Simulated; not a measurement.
All-electron atom: Pm+ in [Xe] 4f5 6s1.

Calculated with a radial shooting solver on a logarithmic mesh with Libxc functionals: Dirac Kohn-Sham, exchange-only B88, spin-unpolarised, spherical densities, point nucleus; open shells are shared between the two j in proportion to 2j + 1.

Energy parts (eV):
part                  energy
total             -272782.27
kinetic            295092.27
electron-nucleus  -667241.42
Hartree            105548.11
exchange            -6181.22

Orbitals (lengths in bohr, moments of r in powers of bohr; r(max) is where P^2 peaks; r(90%) holds 90 % of the orbital's charge):
1s1/2: occ. 2; eigenvalue (eV) -44991.85; r(max) 0.01478; <1/r> 67.44; <r^2> 0.0007315; r(90%) 0.0418; small-component weight 5.13e-02
2s1/2: occ. 2; eigenvalue (eV) -7315.818; r(max) 0.08395; <1/r> 15.99; <r^2> 0.01150; r(90%) 0.153; small-component weight 1.12e-02
2p1/2: occ. 2; eigenvalue (eV) -6928.228; r(max) 0.06369; <1/r> 15.97; <r^2> 0.008388; r(90%) 0.136; small-component weight 1.13e-02
2p3/2: occ. 4; eigenvalue (eV) -6367.752; r(max) 0.06923; <1/r> 14.30; <r^2> 0.009635; r(90%) 0.144; small-component weight 1.05e-02
3s1/2: occ. 2; eigenvalue (eV) -1598.885; r(max) 0.2388; <1/r> 5.804; <r^2> 0.07746; r(90%) 0.382; small-component weight 3.50e-03
3p1/2: occ. 2; eigenvalue (eV) -1432.766; r(max) 0.2258; <1/r> 5.718; <r^2> 0.07255; r(90%) 0.375; small-component weight 3.45e-03
3p3/2: occ. 4; eigenvalue (eV) -1320.083; r(max) 0.2376; <1/r> 5.296; <r^2> 0.07984; r(90%) 0.393; small-component weight 3.24e-03
3d3/2: occ. 4; eigenvalue (eV) -1031.397; r(max) 0.1898; <1/r> 5.169; <r^2> 0.06448; r(90%) 0.366; small-component weight 3.12e-03
3d5/2: occ. 6; eigenvalue (eV) -1006.975; r(max) 0.1931; <1/r> 5.063; <r^2> 0.06653; r(90%) 0.371; small-component weight 3.06e-03
4s1/2: occ. 2; eigenvalue (eV) -321.6595; r(max) 0.5522; <1/r> 2.415; <r^2> 0.3969; r(90%) 0.852; small-component weight 1.10e-03
4p1/2: occ. 2; eigenvalue (eV) -258.4852; r(max) 0.5588; <1/r> 2.310; <r^2> 0.4209; r(90%) 0.885; small-component weight 1.03e-03
4p3/2: occ. 4; eigenvalue (eV) -233.8620; r(max) 0.5841; <1/r> 2.168; <r^2> 0.4612; r(90%) 0.927; small-component weight 9.54e-04
4d3/2: occ. 4; eigenvalue (eV) -129.9981; r(max) 0.5978; <1/r> 1.947; <r^2> 0.5410; r(90%) 1.03; small-component weight 7.97e-04
4d5/2: occ. 6; eigenvalue (eV) -125.6236; r(max) 0.6061; <1/r> 1.912; <r^2> 0.5573; r(90%) 1.04; small-component weight 7.78e-04
4f5/2: occ. 2.14286; eigenvalue (eV) -7.3179; r(max) 0.6339; <1/r> 1.310; <r^2> 1.540; r(90%) 1.86; small-component weight 4.04e-04
4f7/2: occ. 2.85714; eigenvalue (eV) -6.8486; r(max) 0.6391; <1/r> 1.292; <r^2> 1.616; r(90%) 1.91; small-component weight 3.95e-04
5s1/2: occ. 2; eigenvalue (eV) -46.7881; r(max) 1.290; <1/r> 0.9228; <r^2> 2.339; r(90%) 2.08; small-component weight 2.30e-04
5p1/2: occ. 2; eigenvalue (eV) -29.9403; r(max) 1.414; <1/r> 0.8077; <r^2> 3.021; r(90%) 2.39; small-component weight 1.80e-04
5p3/2: occ. 4; eigenvalue (eV) -26.6660; r(max) 1.489; <1/r> 0.7567; <r^2> 3.386; r(90%) 2.54; small-component weight 1.61e-04
6s1/2: occ. 1; eigenvalue (eV) -7.7725; r(max) 3.518; <1/r> 0.3127; <r^2> 18.23; r(90%) 5.85; small-component weight 3.03e-05

The highest occupied level is 4f7/2 at -6.849 eV. Summed over all electrons, <r^2> = 60.76 bohr^2, which gives a Langevin (diamagnetic) susceptibility term of -48.1 x 10^-6 cm^3/mol.

The calculation behind this took 0.23 s of wall time on one thread (processor not recorded).
